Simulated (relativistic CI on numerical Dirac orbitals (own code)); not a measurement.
Electric-dipole lines of Rg LIV

These numbers are calculated, not measured: Dirac-Coulomb-Breit CI, KLI orbitals optimised for each configuration, model QED, unscaled Slater integrals (own radial code, finite nucleus).

Configurations in the expansion (outside the closed core [Ar] 3d10): 4s2 4p6 4d10 4f12, 4s2 4p6 4d9 4f13, 4s2 4p6 4d10 4f11 5s, 4s2 4p6 4d8 4f14, 4s2 4p6 4d10 4f10 5s2, 4s2 4p5 4d10 4f13, 4s2 4p6 4d10 4f11 5p, 4s2 4p6 4d10 4f10 5s 5p, 4s2 4p6 4d9 4f12 5s, 4s2 4p6 4d10 4f11 5d, 4s2 4p6 4d9 4f11 5s2, 4s2 4p4 4d10 4f14, 4s2 4p6 4d10 4f10 5s 5d, 4s2 4p6 4d10 4f10 5p2, 4s2 4p6 4d8 4f13 5s, 4s 4p6 4d10 4f13, 4s2 4p6 4d10 4f11 5f, 4s2 4p6 4d9 4f12 5p, 4s2 4p5 4d9 4f14, 4s2 4p6 4d10 4f11 6s, 4s2 4p6 4d10 4f11 5g, 4s2 4p6 4d8 4f13 5d, 4s2 4p5 4d10 4f11 5s2, 4s2 4p5 4d10 4f12 5s, 4p6 4d10 4f14, 4s2 4p6 4d10 4f11 6d, 4s 4p6 4d9 4f14, 4s2 4p6 4d10 4f11 7s, 4s2 4p4 4d10 4f13 5s, 4s 4p5 4d10 4f14, 4s2 4p4 4d10 4f13 5p, 4p6 4d10 4f13 5s. Levels of other configurations are missing.

| λ vac (nm) | Lower | Upper | A (s⁻¹) | gf | Branching (%) |
| --- | --- | --- | --- | --- | --- |
| 2.0290 | 4s2 4p6 4d10 4f12 3H_4 [11] | 4s2 4p6 4d9 4f13 3G°_3 [196] | 8.69e+12 | 3.75e+00 | 92.8 |
| 2.0550 | 4s2 4p6 4d10 4f12 1I_6 [9] | 4s2 4p6 4d9 4f13 1H°_5 [185] | 7.57e+12 | 5.28e+00 | 88.5 |
| 2.0606 | 4s2 4p6 4d10 4f12 3H_5 [5] | 4s2 4p6 4d9 4f13 3G°_4 [169] | 4.68e+12 | 2.68e+00 | 67.4 |
| 2.3692 | 4s2 4p6 4d10 4f12 3H_6 [1] | 4s2 4p6 4d9 4f13 3G°_5 [77] | 6.08e+12 | 5.63e+00 | 95.5 |
| 2.3749 | 4s2 4p6 4d10 4f12 3F_4 [2] | 4s2 4p6 4d9 4f13 3D°_3 [78] | 4.13e+12 | 2.45e+00 | 83.7 |
| 2.4169 | 4s2 4p6 4d10 4f12 3H_5 [5] | 4s2 4p6 4d9 4f13 3G°_4 [94] | 2.65e+12 | 2.09e+00 | 69.5 |
| 2.4375 | 4s2 4p6 4d10 4f11 5s 3H°_6 [18] | 4s2 4p6 4d9 4f12 5s 3H_6 [398] | 3.96e+12 | 4.58e+00 | 91.8 |
| 2.4446 | 4s2 4p6 4d10 4f11 5s 3I°_7 [15] | 4s2 4p6 4d9 4f12 5s 3I_7 [380] | 3.15e+12 | 4.23e+00 | 95.1 |
| 2.4470 | 4s2 4p6 4d10 4f11 5s 5I°_8 [14] | 4s2 4p6 4d9 4f12 5s 5I_8 [371] | 3.27e+12 | 4.99e+00 | 95.0 |
| 2.4637 | 4s2 4p6 4d10 4f12 3F_4 [2] | 4s2 4p6 4d9 4f13 3F°_4 [61] | 2.36e+12 | 1.93e+00 | 95.8 |
| 3.1527 | 4s2 4p6 4d10 4f11 5s 5I°_8 [14] | 4s2 4p6 4d10 4f11 5p 5I_8 [201] | 2.05e+12 | 5.18e+00 | 60.9 |
| 3.1553 | 4s2 4p6 4d10 4f11 5s 3H°_6 [18] | 4s2 4p6 4d10 4f11 5p 3I_7 [208] | 3.21e+12 | 7.19e+00 | 89.9 |
| 3.1670 | 4s2 4p6 4d10 4f11 5s 3H°_6 [30] | 4s2 4p6 4d10 4f11 5p 5H_7 [232] | 2.98e+12 | 6.73e+00 | 85.5 |
| 3.1674 | 4s2 4p6 4d10 4f11 5s 3G°_5 [16] | 4s2 4p6 4d10 4f11 5p 3H_6 [203] | 2.61e+12 | 5.09e+00 | 78.0 |
| 3.1690 | 4s2 4p6 4d10 4f11 5s 5I°_8 [14] | 4s2 4p6 4d10 4f11 5p 5K_9 [198] | 3.56e+12 | 1.02e+01 | 100.0 |
| 3.1697 | 4s2 4p6 4d10 4f11 5s 5I°_7 [26] | 4s2 4p6 4d10 4f11 5p 5K_8 [222] | 3.54e+12 | 9.07e+00 | 99.4 |
| 3.1765 | 4s2 4p6 4d10 4f11 5s 3I°_7 [15] | 4s2 4p6 4d10 4f11 5p 3I_7 [200] | 2.10e+12 | 4.77e+00 | 67.0 |
| 3.1770 | 4s2 4p6 4d10 4f11 5s 3K°_8 [32] | 4s2 4p6 4d10 4f11 5p 3L_9 [233] | 3.53e+12 | 1.01e+01 | 99.3 |
| 3.1827 | 4s2 4p6 4d10 4f11 5s 3I°_7 [15] | 4s2 4p6 4d10 4f11 5p 3H_6 [199] | 2.86e+12 | 5.64e+00 | 97.3 |
| 3.1868 | 4s2 4p6 4d10 4f11 5s 3L°_9 [48] | 4s2 4p6 4d10 4f11 5p 3M_10 [256] | 3.53e+12 | 1.13e+01 | 100.0 |

Terms are leading LS components. Brackets give the number of a level in order of energy, since labels repeat. The list gives strong lines, with weight on those to low levels, without lines whose two gauges differ by over a factor of 2.5, among the lowest 400 of 9992 levels, so that lines to higher ones, which can be the strongest, are missing. Levels whose partners in the same complex of configurations lie outside the list can be far off, and so can their lines. Rates are taken at the computed energies, electric ones in the length gauge.

At this charge energies of transitions that change n are usually good to better than 1 %, and those within a shell (Δn = 0) to a few per cent.

LS names give the leading component of a level, which can be under half, so a name can repeat, a term be missing and a line seem to break the LS rules.

Timing: the calculation behind this took 14 s on one thread (processor not recorded).
